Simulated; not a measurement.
The nuclear charge of the rutherfordium ion Rf+ is varied continuously with 103 electrons held in [Rn] 5f14 6d1 7s2. Calculated with a radial shooting solver on a logarithmic mesh with Libxc functionals: non-relativistic Kohn-Sham, PBE, spin-polarised, spherical densities, point nucleus; open shells are filled with parallel spins first (spin-orbit coupling, left out, can overturn this in heavy ions); relativity is left out, which matters for an element this heavy. By the Hellmann-Feynman theorem dE/dZ = E(electron-nucleus)/Z, the electronic potential at the nucleus.

[
 {"Z": "103", "E (hartree)": "-33563.0213", "E(electron-nucleus)/Z (hartree)": "-773.416", "HOMO": "6d", "e(HOMO) (eV)": "-3.473", "<r> HOMO (bohr)": "2.725"},
 {"Z": "103.5", "E (hartree)": "-33950.9648", "E(electron-nucleus)/Z (hartree)": "-778.355", "HOMO": "7s", "e(HOMO) (eV)": "-6.586", "<r> HOMO (bohr)": "3.940"},
 {"Z": "104", "E (hartree)": "-34341.3733", "E(electron-nucleus)/Z (hartree)": "-783.277", "HOMO": "7s", "e(HOMO) (eV)": "-9.971", "<r> HOMO (bohr)": "3.649"},
 {"Z": "104.5", "E (hartree)": "-34734.2402", "E(electron-nucleus)/Z (hartree)": "-788.189", "HOMO": "7s", "e(HOMO) (eV)": "-13.700", "<r> HOMO (bohr)": "3.420"},
 {"Z": "105", "E (hartree)": "-35129.5603", "E(electron-nucleus)/Z (hartree)": "-793.091", "HOMO": "7s", "e(HOMO) (eV)": "-17.735", "<r> HOMO (bohr)": "3.233"}
]

The central difference of E at Z = 104 is -783.275 hartree, to compare with the third column; the second derivative is -9.83 hartree.

Timing: 5 timed runs behind this took 0.32 to 0.43 s of wall time each (median 0.35 s), on one thread (processor not recorded).
